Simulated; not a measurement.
Q: These are the eigenvalues of the occupied orbitals of an atom or ion with whole-number occupations (hartree). All-electron calculation, scalar-relativistic Kohn-Sham, LB94 model potential, spin-polarised, spherical densities, finite nucleus; Fermi nuclear charge, rms radius of each element as measured or else 0.836 A^(1/3) + 0.57 fm. Program: a radial shooting solver on a logarithmic mesh with Libxc functionals.

1s down: -5397.427
1s up: -5397.427
2s down: -1054.933
2s up: -1054.932
2p down: -845.7349
2p up: -845.7338
3s up: -280.6244
3s down: -280.6154
3p up: -223.7932
3p down: -223.7809
3d up: -181.3780
3d down: -181.3700
4s up: -81.38512
4s down: -81.36040
4p up: -62.93781
4p down: -62.92249
4d up: -46.79244
4d down: -46.77924
4f up: -30.59281
4f down: -30.57311
5s up: -25.05559
5s down: -25.04586
5p up: -18.98265
5p down: -18.95019
5d up: -13.28214
5d down: -13.22665
6s up: -9.39026
6s down: -9.29037
5f up: -7.84071
6p up: -7.49807
6p down: -7.41379

Which element is it, and in what charge state? The configuration may be excited. Open shells, if any, are filled with parallel spins first.

A: Z = 101, mendelevium, charge +11: Md11+ in [Rn] 5f4. The list shows which subshells hold electrons but not how many an open one holds; the 1s level, -5397.4 hartree, gives Z - s = 103.9 by -(Z - s)^2/2, which with screening and relativity narrows Z to a few neighbours, and the depths of the outer levels then fix element, charge and occupations together.

Time and hardware: the run behind this took 0.3 s of wall time on one thread (processor not recorded).
